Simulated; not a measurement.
Results of a calculation; reference values are marked as such.
Sg, configuration [Rn] 5f14 6d4 7s2. Level of theory: Dirac Kohn-Sham, BLYP, spin-unpolarised, spherical densities, point nucleus; open shells fill j = l - 1/2 first (a radial shooting solver on a logarithmic mesh with Libxc functionals).

Spin-orbit splittings of the eigenvalues, e(l+1/2) - e(l-1/2), with zeta = 2 splitting/(2l+1) and mean radii in bohr:

shell  occ.  splitting (eV)  zeta (eV)  <r> j=l-1/2  <r> j=l+1/2
2p        6            7998       5332      0.03519      0.04757
3p        6            1910       1274       0.1092       0.1313
3d       10           346.8      138.7       0.1122       0.1184
4p        6           532.0      354.6       0.2487       0.2898
4d       10           90.27      36.11       0.2821       0.2934
4f       14           25.90      7.400       0.2738       0.2791
5p        6           145.2      96.78       0.5177       0.6018
5d       10           20.99      8.398       0.6470       0.6741
5f       14           3.691      1.055       0.8548       0.8794
6p        6           25.01      16.67        1.184        1.452
6d        4           1.296     0.5184        2.297        2.572

Cost: the run behind this took 0.26 s of wall time on one thread (processor not recorded).
